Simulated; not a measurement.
Values are calculated unless marked as measured or tabulated.
Sg3+, 103 electrons, occupied as [Rn] 5f14 6d3.

Code: a radial shooting solver on a logarithmic mesh with Libxc functionals. Model: scalar-relativistic Kohn-Sham, PBE, spin-polarised, spherical densities, point nucleus; open shells are filled with parallel spins first (spin-orbit coupling, left out, can overturn this in heavy ions).

Energy parts (eV):
part                       energy
total                 -1102942.94
kinetic                1412462.63
electron-nucleus      -2895217.06
Hartree                 396533.64
exchange-correlation    -16722.14

Orbitals (lengths in bohr, moments of r in powers of bohr; r(max) is where P^2 peaks; r(90%) holds 90 % of the orbital's charge):
| orbital | occ. | eigenvalue (eV) | r(90%) | r(max) |
|---|---|---|---|---|
| 1s up | 1 | -166563.1 | 0.0204 | 0.006025 |
| 1s down | 1 | -166563.1 | 0.0204 | 0.006025 |
| 2s up | 1 | -33039.76 | 0.0716 | 0.03796 |
| 2s down | 1 | -33039.69 | 0.0716 | 0.03796 |
| 2p up | 3 | -25625.94 | 0.0734 | 0.03433 |
| 2p down | 3 | -25625.87 | 0.0734 | 0.03433 |
| 3s up | 1 | -8726.916 | 0.174 | 0.1090 |
| 3s down | 1 | -8726.898 | 0.174 | 0.1090 |
| 3p up | 3 | -6734.558 | 0.189 | 0.1161 |
| 3p down | 3 | -6734.539 | 0.189 | 0.1161 |
| 3d up | 5 | -5406.617 | 0.179 | 0.09578 |
| 3d down | 5 | -5406.572 | 0.179 | 0.09578 |
| 4s up | 1 | -2427.889 | 0.361 | 0.2417 |
| 4s down | 1 | -2427.833 | 0.361 | 0.2417 |
| 4p up | 3 | -1782.978 | 0.403 | 0.2667 |
| 4p down | 3 | -1782.928 | 0.403 | 0.2667 |
| 4d up | 5 | -1276.892 | 0.425 | 0.2692 |
| 4d down | 5 | -1276.831 | 0.425 | 0.2692 |
| 4f up | 7 | -785.5120 | 0.421 | 0.2283 |
| 4f down | 7 | -785.4561 | 0.421 | 0.2283 |
| 5s up | 1 | -610.1154 | 0.710 | 0.4863 |
| 5s down | 1 | -609.9759 | 0.710 | 0.4863 |
| 5p up | 3 | -399.8997 | 0.821 | 0.5517 |
| 5p down | 3 | -399.7856 | 0.821 | 0.5517 |
| 5d up | 5 | -221.1656 | 0.957 | 0.6104 |
| 5d down | 5 | -221.0573 | 0.956 | 0.6105 |
| 5f up | 7 | -57.7335 | 1.34 | 0.7034 |
| 5f down | 7 | -57.3506 | 1.32 | 0.7029 |
| 6s up | 1 | -119.4754 | 1.53 | 0.9959 |
| 6s down | 1 | -118.7085 | 1.52 | 0.9936 |
| 6p up | 3 | -68.6066 | 1.95 | 1.220 |
| 6p down | 3 | -67.0249 | 1.94 | 1.212 |
| 6d up | 3 | -30.0317 | 2.92 | 1.663 |
| 6d down | 0 | -27.7718 | 2.94 | 1.646 |

The highest occupied level is 6d up at -30.032 eV. Summed over all electrons, <r^2> = 51.46 bohr^2, which gives a Langevin (diamagnetic) susceptibility term of -40.8 x 10^-6 cm^3/mol. The density falls to 0.001 e/bohr^3 at r = 3.63 bohr. Spin moment in Bohr magnetons: 3.

Timing: the run behind this needed 0.42 s on one thread (processor not recorded).
